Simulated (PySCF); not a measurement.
[Cr(NCO)6]3- holds Cr(III), d3, at total charge -3. The structure is a PBE0-D3(BJ)/def2-SVP, IEF-PCM water geometry optimised for multiplicity 4; coordination octahedral, point group C1, metal–donor distances 2.01 Å.

```
19

Cr    0.0000    0.0000    0.0000
N     2.0070    0.0009    0.0006
C     3.1910    0.0220    0.0334
O     4.3917    0.0417    0.0640
N    -2.0066    0.0008    0.0002
C    -3.1911    0.0125    0.0031
O    -4.3924    0.0238    0.0057
N    -0.0003    2.0072    0.0007
C    -0.0488    3.1905    0.0283
O    -0.0940    4.3906    0.0538
N    -0.0004   -2.0067    0.0009
C     0.0068   -3.1909    0.0291
O     0.0133   -4.3918    0.0551
N     0.0005    0.0004    2.0062
C     0.0188   -0.0141    3.1905
O     0.0359   -0.0275    4.3916
N     0.0001    0.0006   -2.0081
C    -0.0103   -0.0038   -3.1927
O    -0.0198   -0.0081   -4.3940
```

Method (PySCF 2.14, density fitting): CASSCF(3,5) with orbitals averaged over all microstates of the shell, strongly contracted NEVPT2 on the averaged canonical orbitals; basis x2c-TZVPall on the metal, x2c-SVPall elsewhere; spin-free X2C; IEF-PCM water; spin-orbit coupling by state interaction with the mean-field operator over all roots.

Task: Which term lies lowest, and with what spin?

Result: 4A2g-like (S = 3/2, orbital degeneracy 1), with 3.0 electrons in the lower (t2g-type) set and 0.0 in the upper (eg-type) set, by NEVPT2.

Task: Where do the spin-allowed transitions within the shell lie?

Result: By NEVPT2, the lowest six: 4T2g-like at 19342 cm⁻¹ (517 nm); 4T2g-like at 19348 cm⁻¹ (517 nm); 4T2g-like at 19354 cm⁻¹ (517 nm); 4T1g-like at 27680 cm⁻¹ (361 nm); 4T1g-like at 27688 cm⁻¹ (361 nm); 4T1g-like at 27688 cm⁻¹ (361 nm). The strongest, at 19342 cm⁻¹, has f = 3.5e-07.

Task: Which is the lowest state of another spin?

Result: 2Eg-like at 16850 cm⁻¹ by NEVPT2; CASSCF alone puts it at 18659 cm⁻¹ above the same ground state.

Task: What ligand-field parameters describe the result?

Result: At CASSCF level (the NEVPT2 levels don't fit a ligand-field model well): orbital energies 0, 0, 3, 16469, 16482 cm⁻¹; 10Dq = 16474 cm⁻¹ (difference of the means of the two sets); B = 1015 cm⁻¹; C = 3808 cm⁻¹; B over its free-ion value at the same level 0.878; rms of the fit 103 cm⁻¹; ζ = 258 cm⁻¹ (free ion 278).

Task: What magnetic behaviour follows?

Result: The ground multiplet follows a spin Hamiltonian with S = 3/2, g = 1.972, 1.972, 1.972, D = 0 (spin-orbit part alone); the lowest levels hold 100 % of the spin-free ground state. μeff is 3.84 μB at 300 K and 3.82 μB at 10 K; the spin-only value is 3.88 μB.

NEVPT2 lifts 4T2g-like from 16506 to 19348 cm⁻¹; on the d shell alone it tends to overshoot states that fill the eg-type orbitals. NEVPT2 on the d shell alone tends to put d–d bands too high for such charged or covalently bound ions.

The job took 110 s on one thread of Arm Neoverse V2 (shared host), with 300 basis functions and a peak of 1.1 GiB, launched as `OMP_NUM_THREADS=1 python lf_run.py task.json out`.
